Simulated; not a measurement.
Start from `[SiH3][SiH2]CC=S` and change one atom or group to get `[SiH3][SiH2]CS`.

PBE0-D4/def2-TZVP geometries, multiplicity 1. Each molecule was computed in one conformer, which needn't be the lowest.

```json
{"property": "size of the dipole moment (B3LYP/def2-TZVPP) / D", "`[SiH3][SiH2]CC=S`": "2.35"}
{"property": "HOMO energy (PBE0/def2-TZVPP) / eV", "`[SiH3][SiH2]CC=S`": "-6.51"}
{"property": "size of the dipole moment (PBE/def2-TZVPP) / D", "`[SiH3][SiH2]CC=S`": "2.30"}
{"property": "LUMO energy (PBE/def2-TZVPP) / eV", "`[SiH3][SiH2]CC=S`": "-3.10"}
{"property": "HOMO–LUMO gap (B3LYP/def2-TZVPP) / eV", "`[SiH3][SiH2]CC=S`": "3.89"}
{"property": "HOMO energy (B3LYP/def2-TZVPP) / eV", "`[SiH3][SiH2]CC=S`": "-6.28"}
```

Problem. Give the same properties after the change, and the shifts. (An estimate is asked.)

Solution. The program gave:
| property | `[SiH3][SiH2]CS` | shift |
| --- | --- | --- |
| size of the dipole moment (B3LYP/def2-TZVPP) / D | 0.96 | -1.39 |
| HOMO energy (PBE0/def2-TZVPP) / eV | -6.80 | -0.29 |
| size of the dipole moment (PBE/def2-TZVPP) / D | 0.91 | -1.39 |
| LUMO energy (PBE/def2-TZVPP) / eV | -1.24 | 1.86 |
| HOMO–LUMO gap (B3LYP/def2-TZVPP) / eV | 6.00 | 2.11 |
| HOMO energy (B3LYP/def2-TZVPP) / eV | -6.57 | -0.29 |

With PBE0 the HOMO falls by 0.29 eV and the LUMO rises by 1.81 eV, so the gap widens by about 2.10 eV. PBE moves the HOMO by -0.31 eV and ωB97M-V by -0.24 eV. Dipoles are sizes alone; their direction can turn.

B3LYP here is the variant with VWN-RPA as its local correlation; programs differ in this.

Positive LUMOs are unbound, so they and the gaps depend on the basis.

Wall-clock times of runs on species here (12 to 13 atoms): PBE0-D4/def2-TZVPP single point (2 runs), 2 to 6.5 s each; wB97M-V/def2-TZVPP single point (2 runs), 6.5 to 22 s each; PBE0-D4/def2-TZVP relaxation (2 runs), 14 to 70 s each. They ran on 4 threads of Arm Neoverse V1 or Intel Xeon Platinum 8581C. The hosts were shared, and the program was a development build.
